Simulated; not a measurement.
Reactions of `CB(F)F`.

Gas-phase electronic energies from the program, PBE0-D4/def2-TZVP geometries. CCSD(T)/CBS is the MP2 limit (def2-TZVPP, def2-QZVPP) plus CCSD(T) − MP2 in def2-TZVPP, frozen cores. This one scheme is used for every species, atoms too. Functionals use def2-TZVPP. No spin–orbit coupling; open shells (•) take unrestricted orbitals. Spin–orbit coupling would lower the free atoms: a little for B, C, F. def2 core potentials past Kr. For I, K, Se outer-core shells are correlated without core-valence functions, so the limit isn't a true one: a few kJ/mol of doubt a bond, and 10 to 20 or more in all where bonds break to atoms. Scalar relativity is left out up to krypton. Each species was taken in one conformer, which may not be the lowest. Close contacts that the SMILES don't draw, and that count in the energies: Al···F 2.01 Å in `CB(F)[NH][AlH2]`.

```
                                          reaction  MP2/CBS(def2) (kJ/mol)  PBE0-D4 (kJ/mol)  ωB97M-V (kJ/mol)  HF/CBS(def2) (kJ/mol)  CCSD(T)/CBS(def2) (kJ/mol)
                   `CB(F)F` + NH₃ → `CB(N)F` + H–F                      28                31                36                     48                          32
   `CB(F)F` + `CB[SiH2]C` → `CBB(C)F` + `C[SiH2]F`                      22                35                28                     19                          26
                  `CB(F)F` → B• + C• + 2 F• + 3 H•                    3083              3008              3014                   2336                        2998
                               `CB(F)F` → `BC(F)F`                     504               481               482                    478                         489
          `CB(F)F` + `C[SeH]` → `C[Se]B(F)F` + CH₄                     -55               -50               -46                    -36                         -50
`CB(F)F` + `[NH2][AlH2]` → `CB(F)[NH][AlH2]` + H–F                      31                39                42                     68                          35
       `CB(F)F` + `O[SiH3]` → `CB(F)O[SiH3]` + H–F                       7                13                15                     20                           9
                                 `CB(F)F` → `FBCF`                     281               268               269                    269                         273
           `CB(F)F` + `FB1CC1` → `FBF` + `CC1CB1F`                      52                58                59                     56                          54
         `CB(F)F` + `[K][I]` → `CB(F)I` + `[F][K]`                     193               206               213                    263                         199
```

Largest T1 diagnostic: 0.014, for B•.

Wall-clock times of runs on species here (2 to 13 atoms): PBE0-D4/def2-TZVPP single point (22 runs), 0.15 to 2.8 s each on 2 to 4 threads; B97M-V/def2-TZVPP single point (19 runs), 0.45 to 9.5 s each on 2 to 4 threads; CCSD(T)/def2-QZVPP single point (8 runs), 0.75 to 77 s each on 2 threads, plus one NVIDIA H100 GPU for 2 of the runs; CCSD(T)/def2-TZVPP single point (22 runs), 0.25 s to 2.6 min each on 2 to 4 threads, plus one NVIDIA H100 GPU for 3 of the runs; PBE0-D4/def2-TZVP relaxation (22 runs), 0.76 s to 2.2 min each on 2 to 4 threads; PBE0-D4/def2-TZVP vibrational analysis (19 runs), 1.2 s to 2.4 min each on 2 to 4 threads. They ran on various AMD EPYC and Arm Neoverse processors (where recorded). Some hosts and some GPUs were shared with other jobs. The program was a development build.
